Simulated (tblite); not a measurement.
Compound: C₈H₇S (doublet state).
Structure used (GFN2-xTB), in Å, numbered top down from 1:
```xyz
16
C8H7S angstrom
C      2.7141   -0.6428    0.5405
C      1.8777    0.0173   -0.2565
C      0.4315    0.0594   -0.1456
C     -0.2814   -0.7885    0.7016
C     -1.6579   -0.7338    0.7904
C     -2.3729    0.1817    0.0225
C     -1.7031    1.0306   -0.8261
C     -0.3053    0.9849   -0.9282
S      0.4606    2.0783   -2.0083
H      2.3855   -1.2263    1.3837
H      3.7771   -0.6103    0.3761
H      2.2832    0.6080   -1.0688
H      0.2561   -1.5142    1.2921
H     -2.1825   -1.4043    1.4547
H     -3.4497    0.2229    0.0909
H     -2.2404    1.7461   -1.4304
```

Computed geometry: GFN2-xTB, gas phase. This method treats the open shell by occupation alone, without spin polarisation.

Take the most abundant isotopes and a rigid rotor. The values belong to one conformer with, in the numbering `[CH2:1]=[CH:2][c:3]1[cH:4][cH:5][cH:6][cH:7][c:8]1[S:9]`, C1–C2–C3–C4 -11°.

Q: Give the principal moments of inertia and the rotational constants in MHz.

A: Ia = 302.94, Ib = 326.40, Ic = 628.58 u·Å²; 505379 MHz·u·Å²/I gives A = 1668, B = 1548, C = 804.0 MHz.

Q: Classify the top.

A: An asymmetric top. Ray's parameter κ = (2B − A − C)/(A − C) = 0.722; −1 is the prolate and +1 the oblate limit.

Q: What does the inertial defect say?

A: Not planar: Δ = Ic − Ia − Ib = -0.76 u·Å². For a rigid frame Δ = −2 Σ m c², so Σ m c² = 0.38 u·Å² lies off the ab plane: 0.15 from hydrogen and 0.23 from heavier atoms. The atom farthest from that plane is 0.28 Å away.

Q: Give the other two planar moments, Paa and Pbb, and the rms extents of the mass along the axes.

A: Paa = Σ m a² = (Ib + Ic − Ia)/2 = 326.02 and Pbb = Σ m b² = (Ia + Ic − Ib)/2 = 302.56 u·Å². With the mass M = 135.03 u, the rms extents √(P/M) along a, b and c are 1.55, 1.50, 0.05 Å.

Q: Where do the levels up to J = 2 lie, in MHz?

A: Above 0(0,0):
J = 1: 1(0,1) 2352, 1(1,1) 2472, 1(1,0) 3217
J = 2: 2(0,2) 6419, 2(1,2) 6433, 2(1,1) 8666, 2(2,1) 9025, 2(2,0) 9663
Those of J = 1 are B + C, A + C and A + B.

For this open shell read J as N, the rotation without spin; fine and hyperfine splittings come on top. Its GFN2-xTB frequencies are all real (lowest 36 cm⁻¹). No vibrational averaging or centrifugal distortion is included, and the geometry carries the error of its method.

Wall time of the runs with 16 atoms in the input: GFN2-xTB geometry optimisation, 0.57 s; GFN2-xTB harmonic vibrations run, 0.64 s. They ran on one thread of Arm Neoverse V1. Each time covers all that its run computed. The hosts were shared with other jobs.
